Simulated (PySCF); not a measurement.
**Unknown compound**

The spectra below were simulated for a compound C7H9FSi.

¹H NMR (400 MHz, computed): δ 6.15 (m, 1H), 5.89 (m, 1H), 5.40 (m, 1H), 5.17 (m, 1H), 4.05 (t, 3H), 2.04 (q, 2H).

¹³C{¹H} NMR (computed): δ 173.4 (C), 130.2 (C), 129.8 (CH2), 101.2 (CH2), 99.6 (C), 82.3 (C), 0.8 (CH2).

- shielding tensors at PBE0/pcSseg-1 (GIAO)
- GFN2-xTB structure
- program: PySCF
- relativity neglected, no solvent, one computed conformer, averaged over atoms made equivalent by symmetry, fast rotation or ring inversion

Scale: ¹H (σref 31.72) and ¹³C (σref 186.93) against TMS (reference shieldings calculated alike).

Which of these isomers gave the spectra?
A. C=CC#C[C@@]1([SiH3])C[C@H]1F
B. C#C[C@@H]1[SiH2]/C(=C/C)[C@H]1F
C. C=C(F)C(=C)C#CC[SiH3]
D. FC1=C/C/C=C\[SiH2]/C=C\1
E. C#C[Si@H]1[C@H](C(=C)C)[C@@H]1F

Results:

C. 

- Rings plus π bonds: 4 (no ring in the answer).
- 7 carbon signals for 7 carbons: no two carbons are equivalent.
- Carbon types of the structure: 4 × C, 3 × CH2, leaving 3 H on heteroatoms.
- δC 173.4, 130.2: fully substituted alkene carbon.
- δC 129.8, 101.2: terminal =CH2 carbon; an sp2 carbon of a C=C bond.
- δC 99.6, 82.3: alkyne carbon; the triple bond shields along its axis, which puts it between sp3 and sp2 carbons.
- δC 0.8: propargylic sp3 CH2 bonded to Si; an electropositive neighbour leaves it electron-rich and shielded.
- δH 6.15, 5.89, 5.40, 5.17: hydrogen on a terminal =CH2 carbon; a vinylic proton, deshielded by the sp2 carbon and the C=C anisotropy.

The others: C#C[C@@H]1[SiH2]/C(=C/C)[C@H]1F would give 7 signals for carbon-bound and other non-exchanging H, not 6; C#C[Si@H]1[C@H](C(=C)C)[C@@H]1F would give 7 signals for carbon-bound and other non-exchanging H, not 6; FC1=C/C/C=C\[SiH2]/C=C\1 would give 7 signals for carbon-bound and other non-exchanging H, not 6; C=CC#C[C@@]1([SiH3])C[C@H]1F would give 7 signals for carbon-bound and other non-exchanging H, not 6.

Splittings by ¹⁹F in the carbon and heteronuclear signals aren't shown, as no couplings were computed. Shifts are as computed. Against solution values, carbons near 30 ppm lie about +3 ppm off and those near 130 ppm about +5 ppm. Of 1309 compounds with measured shifts, 239 miss one by over three times the rms of a fit or turn the order of signals round; such compounds aren't used in these exercises. Multiplicities follow the n + 1 count of equivalent neighbours, as no J values were calculated; m marks all less simple cases, F and P coupling included.

Run times: 5 timed runs behind this (PBE0/pcSseg-1 NMR shielding; inputs of 18 atoms) needed 41 to 71 s of wall time each (median 69 s), on one thread of Arm Neoverse N1 or Arm Neoverse V1. The hosts were shared with other jobs.
